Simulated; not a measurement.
Ne2+, configuration [He] 2s2 2p4 (the NIST ground configuration).

All-electron calculation, non-relativistic Kohn-Sham, Wu-Cohen GGA, spin-polarised, spherical densities, point nucleus; open shells are filled with parallel spins first. Program: a radial shooting solver on a logarithmic mesh with Libxc functionals.

Energy parts (eV):
| part | energy |
|---|---|
| total | -3439.017 |
| kinetic | 3432.765 |
| electron-nucleus | -7964.500 |
| Hartree | 1393.396 |
| exchange-correlation | -300.678 |

Orbitals (lengths in bohr, moments of r in powers of bohr; r(max) is where P^2 peaks):
| orbital | occ. | eigenvalue (eV) | <r> | <r^2> | r(max) |
|---|---|---|---|---|---|
| 1s up | 1 | -879.9027 | 0.1585 | 0.03387 | 0.1030 |
| 1s down | 1 | -877.6857 | 0.1581 | 0.03370 | 0.1029 |
| 2s up | 1 | -79.7089 | 0.8259 | 0.8152 | 0.6589 |
| 2s down | 1 | -75.0812 | 0.8395 | 0.8445 | 0.6649 |
| 2p up | 3 | -56.8340 | 0.8012 | 0.8099 | 0.5772 |
| 2p down | 1 | -51.9738 | 0.8259 | 0.8662 | 0.5874 |

The highest occupied level is 2p down at -51.974 eV. Summed over all electrons, <r^2> = 5.023 bohr^2, which gives a Langevin (diamagnetic) susceptibility term of -3.98 x 10^-6 cm^3/mol. The spin density at the nucleus is -0.1669 e/bohr^3 (1s -0.9305, 2s 0.7635), a Fermi contact field of -8.75 T.

Timing: the run behind this took 0.07 s of wall time on one thread (processor not recorded).
